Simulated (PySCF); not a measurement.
C2H6F2Si2, SMILES C(=C\[SiH3])/[SiH](F)F (B3LYP/def2-SVP optimised geometry):

```
12

Si     0.321    -2.365     0.000
C     -0.298    -0.585     0.000
C      0.493     0.507     0.007
Si    -0.195     2.229     0.007
F      0.210     3.000     1.373
F     -1.812     2.122    -0.016
H     -0.182    -3.082    -1.209
H     -0.184    -3.084     1.207
H      1.812    -2.365     0.000
H     -1.387    -0.427    -0.003
H      1.585     0.378     0.011
H      0.236     3.084    -1.121
```

Calculation: PySCF with B3LYP/def2-TZVP.

Q: What are the frontier orbital energies and the dipole moment?

A: HOMO-2 -9.72 eV, HOMO-1 -8.60 eV, HOMO -8.31 eV, LUMO -1.74 eV, LUMO+1 0.09 eV; dipole moment 1.95 D.

On the same geometry PySCF with PBE/def2-TZVP gives HOMO-2 -8.55 eV, HOMO-1 -7.47 eV, HOMO -7.41 eV, LUMO -2.51 eV, LUMO+1 -0.54 eV; dipole moment 1.83 D.

Meta-Löwdin charges at B3LYP/def2-TZVP: Si1 0.51, C2 -0.29, C3 -0.38, Si4 1.34, F5 -0.50, F6 -0.50, H7 -0.10, H8 -0.09, H9 -0.10, H10 0.13, H11 0.12, H12 -0.13.
